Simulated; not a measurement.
Molecular dynamics of C2H9BFNOSi

input.yaml

```yaml
crystal:
  periodic: [false, false, false]
  atoms:
    - { symbol: C, position_ang: [0.415924, -2.579255, -1.143108] }
    - { symbol: O, position_ang: [-0.289476, -1.371172, -0.697192] }
    - { symbol: Si, position_ang: [0.450778, -0.782089, 0.763439] }
    - { symbol: C, position_ang: [-0.530802, 0.806441, 1.106832] }
    - { symbol: "N", position_ang: [-0.687422, 1.629887, -0.137182] }
    - { symbol: B, position_ang: [-0.362316, 3.002963, -0.275542] }
    - { symbol: F, position_ang: [0.118983, 3.68487, 0.768195] }
    - { symbol: H, position_ang: [-0.078836, -2.92253, -2.080813] }
    - { symbol: H, position_ang: [1.498968, -2.408662, -1.378508] }
    - { symbol: H, position_ang: [0.36683, -3.42654, -0.410021] }
    - { symbol: H, position_ang: [0.322713, -1.739329, 1.865021] }
    - { symbol: H, position_ang: [1.873381, -0.50021, 0.565165] }
    - { symbol: H, position_ang: [-1.531282, 0.554625, 1.528577] }
    - { symbol: H, position_ang: [-0.016068, 1.444164, 1.855012] }
    - { symbol: H, position_ang: [-1.047211, 1.074155, -0.952225] }
    - { symbol: H, position_ang: [-0.526964, 3.51008, -1.333353] }
basis:
  gaussian: { orbitals: STO-3G }
hamiltonian:
  xc: pbe
md:
  timestep: 0.5
  n_steps: 296
  ensemble: nvt_nose_hoover
  temperature: 400.0
  initial_velocities: maxwell_boltzmann
  seed: 874876
  masses: [{ species: H, mass: 3.016 }]
scf:
  lower_state_search: "off"
```

Command:

```bash
$ dft run input.yaml --threads 1 --pin off --max-ram 2048MiB --backend cpu --events-out ev --progress --plain --runs-dir out
```

It starts from a relaxed structure.

Output, in part (step lines, the closing report, with atoms numbered from 0):

```
md step     0: t =     0.00 fs  T =   400.0 K  F+E_penalty+E_count = -16803.54241246 eV  E_kin = 0.723856 eV  conserved = -16802.81855647 eV  (15 SCF iters)
md step     1: t =     0.50 fs  T =   396.3 K  F+E_penalty+E_count = -16803.53575380 eV  E_kin = 0.717245 eV  conserved = -16802.81850909 eV  (20 SCF iters)
md step     2: t =     1.00 fs  T =   385.9 K  F+E_penalty+E_count = -16803.51680486 eV  E_kin = 0.698415 eV  conserved = -16802.81839034 eV  (20 SCF iters)
md step     3: t =     1.50 fs  T =   369.8 K  F+E_penalty+E_count = -16803.48742353 eV  E_kin = 0.669209 eV  conserved = -16802.81821672 eV  (20 SCF iters)
md step     4: t =     2.00 fs  T =   349.4 K  F+E_penalty+E_count = -16803.45034608 eV  E_kin = 0.632343 eV  conserved = -16802.81800950 eV  (20 SCF iters)
md step     5: t =     2.50 fs  T =   326.6 K  F+E_penalty+E_count = -16803.40885026 eV  E_kin = 0.591072 eV  conserved = -16802.81779237 eV  (20 SCF iters)
md step     6: t =     3.00 fs  T =   303.3 K  F+E_penalty+E_count = -16803.36638250 eV  E_kin = 0.548821 eV  conserved = -16802.81758767 eV  (20 SCF iters)
md step     7: t =     3.50 fs  T =   281.2 K  F+E_penalty+E_count = -16803.32619504 eV  E_kin = 0.508823 eV  conserved = -16802.81741618 eV  (20 SCF iters)
[... lines left out ...]
md step   293: t =   146.50 fs  T =   202.9 K  F+E_penalty+E_count = -16802.88661615 eV  E_kin = 0.367194 eV  conserved = -16802.81672572 eV  (14 SCF iters)
md step   294: t =   147.00 fs  T =   205.0 K  F+E_penalty+E_count = -16802.88971457 eV  E_kin = 0.370977 eV  conserved = -16802.81679032 eV  (14 SCF iters)
md step   295: t =   147.50 fs  T =   212.6 K  F+E_penalty+E_count = -16802.90280649 eV  E_kin = 0.384686 eV  conserved = -16802.81693968 eV  (13 SCF iters)
md step   296: t =   148.00 fs  T =   224.4 K  F+E_penalty+E_count = -16802.92352532 eV  E_kin = 0.405999 eV  conserved = -16802.81714755 eV  (13 SCF iters)
Total energy: -16802.92355378 eV, -617.4960511706 hartree
Atom 0 at     0.546620    -2.511666    -1.229149 Å, force     1.094228     0.659608    -0.207242 eV/Å
Atom 1 at    -0.372106    -1.978408    -0.236119 Å, force    -0.298418     0.689807     0.773503 eV/Å
Atom 2 at     0.387011    -0.701418     0.716699 Å, force    -1.757748    -0.773992     1.199961 eV/Å
Atom 3 at    -0.891806     0.780474     0.891123 Å, force     1.897361    -0.574819    -2.381971 eV/Å
Atom 4 at    -0.717931     1.800693    -0.216785 Å, force    -0.195924    -0.663718     0.308418 eV/Å
Atom 5 at    -0.280309     3.138355    -0.157290 Å, force     0.685108    -0.714501     0.217432 eV/Å
Atom 6 at     0.429547     3.584409     0.864216 Å, force    -0.087101     0.486262     0.930855 eV/Å
Atom 7 at     0.028947    -3.434019    -1.611257 Å, force     0.668903     0.116944    -0.083848 eV/Å
Atom 8 at     0.714046    -1.778337    -2.102168 Å, force    -0.140483    -0.778696     0.521079 eV/Å
Atom 9 at     1.602134    -2.725343    -0.797576 Å, force    -1.191846    -0.286046    -0.705725 eV/Å
Atom 10 at     0.619179    -1.200395     2.095657 Å, force    -0.253459     0.063116    -0.406249 eV/Å
Atom 11 at     1.692315    -0.444019     0.237074 Å, force     0.983020     0.744068    -0.647000 eV/Å
Atom 12 at    -1.915860     0.424621     0.798997 Å, force    -0.817679    -0.594797     0.329102 eV/Å
Atom 13 at    -0.740342     1.260444     1.839840 Å, force     0.065949     0.739369     1.215228 eV/Å
Atom 14 at    -0.872984     1.377911    -1.164157 Å, force    -0.529577     0.110195     0.030765 eV/Å
Atom 15 at    -0.425136     3.763420    -1.105471 Å, force    -0.122334     0.777199    -1.094310 eV/Å
Dipole moment:     0.089318    -0.263476    -0.017776 e Å
```

The steps, from the saved trajectory:

```
time (fs)  T (K)  potential energy less start (eV)  conserved less start (meV/atom)
        0    400                             0.000                             0.00
      4.5    246                             0.280                             0.08
        9    238                             0.294                             0.03
     13.5    188                             0.387                             0.07
       18    234                             0.305                             0.04
     22.5    203                             0.364                             0.06
       27    205                             0.363                             0.05
     31.5    232                             0.318                             0.05
       36    230                             0.329                             0.05
     40.5    194                             0.399                             0.06
       45    224                             0.352                             0.05
     49.5    237                             0.337                             0.05
       54    238                             0.343                             0.05
     58.5    178                             0.460                             0.06
       63    200                             0.429                             0.06
     67.5    219                             0.405                             0.05
       72    216                             0.423                             0.06
     76.5    251                             0.371                             0.04
       81    238                             0.408                             0.07
     85.5    282                             0.343                             0.05
       90    239                             0.437                             0.07
     94.5    230                             0.466                             0.06
       99    266                             0.416                             0.05
    103.5    251                             0.458                             0.07
      108    253                             0.466                             0.05
    112.5    197                             0.580                             0.09
      117    269                             0.461                             0.04
    121.5    240                             0.527                             0.09
      126    300                             0.429                             0.05
    130.5    292                             0.456                             0.08
      135    318                             0.421                             0.06
    139.5    298                             0.468                             0.08
      144    267                             0.536                             0.06
```

The run went to its last step. The conserved energy stayed within 0.12 meV per atom of its start (net change 0.088 meV per atom), so the integration is sound. The mean temperature of the second half is 35 % below the set value. A run of 0.15 ps of so small a system gives no equilibrium averages. Limits of this set-up: minimal basis.

The same pairs are bonded in the first frame and the last. Pairs count as bonded within 1.25 times the sum of covalent radii (0.12 Å more for H–H).

Last frame:

```xyz
16
Properties=species:S:1:pos:R:3
C 0.547 -2.512 -1.229
O -0.372 -1.978 -0.236
Si 0.387 -0.701 0.717
C -0.892 0.780 0.891
N -0.718 1.801 -0.217
B -0.280 3.138 -0.157
F 0.429 3.584 0.864
H 0.029 -3.434 -1.611
H 0.714 -1.778 -2.102
H 1.602 -2.725 -0.798
H 0.619 -1.200 2.096
H 1.692 -0.444 0.237
H -1.916 0.425 0.799
H -0.740 1.260 1.840
H -0.873 1.378 -1.164
H -0.425 3.763 -1.105
```

Time of the run: 7.8 min on 1 thread of Intel(R) Xeon(R) 6975P-C (Granite Rapids), on a shared host, peak memory 0.11 GiB.
